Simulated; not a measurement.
Spin states of [W(O)2F2]+, started from a rough parent molecule geometry. Each multiplicity (2, 4) was relaxed separately from this start (or a copy with other small noise):

```xyz
5

W      0.0931    -0.0338     0.0259
O      1.3539    -0.3957    -1.0633
O      0.5328    -0.0433     1.6614
F     -0.6477     1.5846    -0.3956
F     -1.3320    -1.1118    -0.2284
```

Charge 1. Energies are electronic, without zero-point terms. Only these multiplicities were tried. The multiplicity alone is fixed; the spatial state is the one that the search reached.

### Question
What spin state does PBE0/def2-TZVP with def2 ECPs (unrestricted) prefer here?

### Answer
Doublet < quartet. The doublet lies lowest; the quartet follows 97.3 kcal/mol above it.

| state | ΔE (kcal/mol) | <S²> | point group | bonding | Hessian |
|---|---|---|---|---|---|
| doublet | 0.0 | 0.82 | Cs (very nearly C2v) | same bonds, four-coordinate with largest angles of 117° and 110° | minimum |
| quartet | 97.3 | 3.76 | C2v | same bonds, four-coordinate with largest angles of 129° and 125° | minimum |

- doublet: distances W1–O2 1.732 Å, W1–O3 1.730 Å, W1–F4 1.800 Å, W1–F5 1.800 Å; angles at W1 96, 110, 110, 110, 110, 117°.
- quartet: distances W1–O2 1.871 Å, W1–O3 1.871 Å, W1–F4 1.799 Å, W1–F5 1.799 Å; angles at W1 101, 101, 101, 101, 125, 129°.

Spin–orbit coupling is left out, which matters for heavy atoms.
